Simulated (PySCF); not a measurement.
Electron correlation in Ra⁷²⁺ (radium, charge +72)

[Ne] 3s2 3p4, high-spin 3P determinant. All numbers are calculated (PySCF 2.14, scalar relativity by spin-free X2C-1e, in an even-tempered Gaussian basis (17 s from 23 bohr⁻², ratio 2.5; 13 p from 30 bohr⁻², ratio 2.5; 4 d from 120 bohr⁻², ratio 2.7; 4 f from 180 bohr⁻², ratio 2.7)). Frozen: 1s2; 14 electrons correlated; the 20 highest virtual orbitals of each spin left out.

```csv
level,correlation energy (mhartree)
CCSD,-640.74
(T),-0.37
CCSD(T),-641.11
```

Diagnostics: T1 = 0.00017, D1 = 0.0007, largest double amplitude 0.010.

Spin-orbit coupling is strong in this species (close to jj coupling), so the high-spin LS determinant is a model state, not a physical level.

Cost of the coupled-cluster step: about 60 core-seconds, for 14 correlated electrons.

Iterations:

```
CC2 = 0
CCSD nocc = (np.int64(8), np.int64(6)), nmo = (83, 83)
frozen orbitals [[0, 84, 85, 86, 87, 88, 89, 90, 91, 92, 93, 94, 95, 96, 97, 98, 99, 100, 101, 102, 103], [0, 84, 85, 86, 87, 88, 89, 90, 91, 92, 93, 94, 95, 96, 97, 98, 99, 100, 101, 102, 103]]
max_cycle = 100
direct = 0
conv_tol = 1e-08
conv_tol_normt = 1e-06
diis_space = 8
diis_start_cycle = 0
Init t2, MP2 energy = -0.632442909895021
Init E_corr(UCCSD) = -0.632442909895023
cycle = 1  E_corr(UCCSD) = -0.639816806040068  dE = -0.00737389615  norm(t1,t2) = 0.0028047
cycle = 2  E_corr(UCCSD) = -0.640644669312564  dE = -0.000827863272  norm(t1,t2) = 0.000318792
cycle = 3  E_corr(UCCSD) = -0.640740623532252  dE = -9.59542197e-05  norm(t1,t2) = 3.89619e-05
cycle = 4  E_corr(UCCSD) = -0.640740093814945  dE = 5.29717307e-07  norm(t1,t2) = 9.44154e-07
cycle = 5  E_corr(UCCSD) = -0.640740091828659  dE = 1.9862858e-09  norm(t1,t2) = 1.85229e-08
UCCSD converged
E(UCCSD) = -18538.60903026149  E_corr = -0.6407400918286589
UCCSD(T) correction = -0.000369144471173899
```

At this charge the one-electron X2C treatment keeps the bare 1/r₁₂, with no two-electron picture change or Breit term. The effect here is smaller than on the frozen 1s shell; and a scalar Hamiltonian misses the large spin-orbit splitting of the p shells, which matters for ns² → np² pairs.

Spin-orbit coupling is strong in this species, so the high-spin LS determinant is a model state.
